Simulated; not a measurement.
Calculated with an electronic-structure code (gas phase, PBE0-D4/def2-TZVP geometries, no zero-point term in ΔE). CBS: MP2 limit from def2 TZ/QZ plus the TZ coupled-cluster correction, frozen cores. Functionals use def2-TZVPP. For Se outer-core shells are correlated without core-valence functions, which leaves a few kJ/mol of doubt a bond. Scalar relativity is left out up to krypton. Each species was taken in one conformer, which may not be the lowest. Close contacts that the SMILES don't draw, and that count in the energies: Se···B 2.27 Å in `BC(N)=[Se]`.

Consider the ligand exchange at a B–C bond: `BC(N)=[Se]` + `CN[SiH2]F` → `BN(C)[SiH2]F` + `NC=[Se]`.

`BC(N)=[Se]`:

Z-matrix (Å, degrees):
```
B
Se 1 2.269
C 1 1.528 2 52.6
H 1 1.197 2 112.1 3 -109.8
H 1 1.197 2 112.1 3 109.8
N 3 1.305 1 143.1 2 180.0
H 6 1.009 3 121.4 1 180.0
H 6 1.008 3 120.4 1 0.0
```

`CN[SiH2]F`:

```xyz
10

C     0.303   -0.105   -1.371
N     0.244    0.568   -0.090
Si   -0.296   -0.121    1.359
F    -1.891   -0.266    1.482
H    -0.557    0.121   -2.012
H     1.215    0.159   -1.914
H     0.320   -1.186   -1.214
H     0.312    1.572   -0.152
H     0.124    0.763    2.469
H     0.225   -1.505    1.443
```

`BN(C)[SiH2]F`:

Z-matrix (Å, degrees):
```
C
N 1 1.462
H 1 1.094 2 111.0
H 1 1.090 2 109.6 3 119.9
H 1 1.093 2 111.0 3 -120.2
Si 2 1.733 1 117.0 3 56.0
B 2 1.399 1 121.9 3 -123.6
F 6 1.599 2 109.4 1 64.4
H 6 1.482 2 109.4 1 -51.0
H 6 1.474 2 109.7 1 -176.2
H 7 1.197 2 119.1 1 -179.1
H 7 1.198 2 119.4 1 1.2
```

`NC=[Se]`:

```xyz
6

N    -0.568   -0.477   -0.057
C     0.530    0.265    0.038
Se    0.585    2.037    0.192
H    -0.526   -1.478   -0.142
H    -1.470   -0.027   -0.045
H     1.449   -0.319    0.014
```

```csv
level,ΔE (kJ/mol)
r2SCAN-D4,-67.1
B2PLYP,-79.8
```

What does CCSD(T)/CBS give? (Best estimate.)

The program gave: -79.0 kJ/mol. The listed levels differ from it by 11.9, -0.8 kJ/mol.

Largest T1 diagnostic among the species: 0.018.

In def2-TZVPP, CCSD(T) changes the Hartree–Fock value by +19.9 kJ/mol (the triples alone add +2.4 kJ/mol) and MP2 changes it by +22.8 kJ/mol. From PBE to PBE0 (25 % exact exchange), in def2-TZVPP and without D4, ΔE moves by −4.7 kJ/mol.

CCSD(T)/CBS has its own doubt, a few kJ/mol and more with outer-core shells, so smaller differences from it don't rank the levels.

Wall times of runs on species here (6 to 12 atoms): PBE0-D4/def2-TZVPP single point (4 runs), 2.2 to 3.2 s each on 2 to 4 threads; r2SCAN-D4/def2-TZVPP single point (4 runs), 3.6 to 5.5 s each on 2 to 4 threads; PBE0-D4/def2-TZVP relaxation (4 runs), 14 to 42 s each on 2 to 4 threads; CCSD(T)/def2-TZVPP single point (4 runs), 12 s to 2.9 min each on 2 to 4 threads, plus one NVIDIA H100 GPU for one of the runs; PBE0-D4/def2-TZVP vibrational analysis (3 runs), 59 s to 3.2 min each on 2 threads. They ran on various AMD EPYC, Arm Neoverse and Intel Xeon processors. The hosts and some GPUs were shared, and the program was a development build.
